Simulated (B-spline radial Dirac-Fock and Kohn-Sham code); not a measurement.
Mt⁶⁹⁺: scattering cross sections and density moments

System: the Mt⁶⁹⁺ ion in the configuration [Kr] 4d4 (predicted ground configuration).

Level of theory: relativistic Hartree-Fock (Dirac-Fock) wave functions, averaged over the configuration; a radial B-spline solver.

| Quantity | Value |
| --- | --- |
| Sum of ⟨r⟩ | 5.241 bohr |
| Sum of ⟨r²⟩ | 1.065 bohr² |
| Sum of ⟨1/r⟩ | 939.84 per bohr |
| Langevin diamagnetic susceptibility | -0.843 × 10⁻⁶ cm³/mol |
| Lamb shielding (α²/3)Σ⟨1/r⟩ | 16680 ppm |

Coherent scattering is the Thomson cross section weighted by f₀², without anomalous dispersion; incoherent scattering is Klein-Nishina weighted by S. The Lamb formula is the non-relativistic shielding expression. Electron correlation is left out. A dash stands where the photon energy is too low for the impulse approximation behind that column.

| hν (keV) | coherent (b) | incoherent (b) | incoherent per electron (b) |
| --- | --- | --- | --- |
| 5 | 1031 | – | – |
| 20 | 704.3 | – | – |
| 30 | 505.6 | 5.969 | 0.149 |
| 50 | 290.6 | 8.978 | 0.224 |
| 100 | 110.4 | 12.03 | 0.301 |
| 200 | 36.89 | 12.75 | 0.319 |
| 500 | 7.471 | 10.59 | 0.265 |
| 1000 | 2.078 | 8.128 | 0.203 |

Incoherent scattering overtakes coherent scattering between 200 and 500 keV.

Values without a named source are computed, but for edge energies of neutral atoms, which are taken from tables.
